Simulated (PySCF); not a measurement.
## 15N chemical shifts

- GIAO PBE0/pcSseg-1 shieldings
- structure optimised with GFN2-xTB
- program: PySCF 2.14
- a single conformation, one averaged value for each set of equivalent atoms, non-relativistic, isolated molecule

Shieldings were converted by a linear fit to measured shifts: 15N (scatter 6.3 ppm rms vs CH3NO2, solution or neat liquid). Occasional misses reach two or three times the rms, and more in compound classes unlike the fitted ones.

**Question.** Give the 15N shifts of `C#CC[Si@@](C)(C#N)N=C`, `C=CN([SiH3])N(C)C1CC1`, `CSc1cn(C)nn1`.

**Answer.** 
```tsv
compound	environment	δ (ppm)
[CH:1]#[C:2][CH2:3][Si@@:4]([CH3:5])([C:6]#[N:7])[N:8]=[CH2:9]	N8: imine nitrogen	-14.2
[CH:1]#[C:2][CH2:3][Si@@:4]([CH3:5])([C:6]#[N:7])[N:8]=[CH2:9]	N7: nitrile nitrogen	-62.5
[CH2:1]=[CH:2][N:3]([SiH3:4])[N:5]([CH3:6])[CH:7]1[CH2:8][CH2:9]1	N3: nitrogen bonded to O or N	-273.8
[CH2:1]=[CH:2][N:3]([SiH3:4])[N:5]([CH3:6])[CH:7]1[CH2:8][CH2:9]1	N5: nitrogen bonded to O or N	-284.2
[CH3:1][S:2][c:3]1[cH:4][n:5]([CH3:6])[n:7][n:8]1	N7: pyridine-type nitrogen of an azole	-22.0
[CH3:1][S:2][c:3]1[cH:4][n:5]([CH3:6])[n:7][n:8]1	N8: pyridine-type nitrogen of an azole	-54.8
[CH3:1][S:2][c:3]1[cH:4][n:5]([CH3:6])[n:7][n:8]1	N5: pyrrole-type ring nitrogen	-154.1
```

**Question.** Match the shifts -96.3, -239.5, -352.5 ppm to `C=CNC(=O)C=C`, `CC(C)([SiH3])/C(C#N)=C\F`, `C#CCNC`.

**Answer.** -96.3: CC(C)([SiH3])/C(C#N)=C\F (nitrile nitrogen); -239.5: C=CNC(=O)C=C (amide-type nitrogen); -352.5: C#CCNC (amine nitrogen).

Time and hardware: 6 timed runs behind this (PBE0/pcSseg-1 NMR shielding; inputs of 12 to 23 atoms) needed 11 s to 1.8 min of wall time each (median 24 s), on one thread of various AMD EPYC and Arm Neoverse processors (where recorded). Some hosts were shared with other jobs.
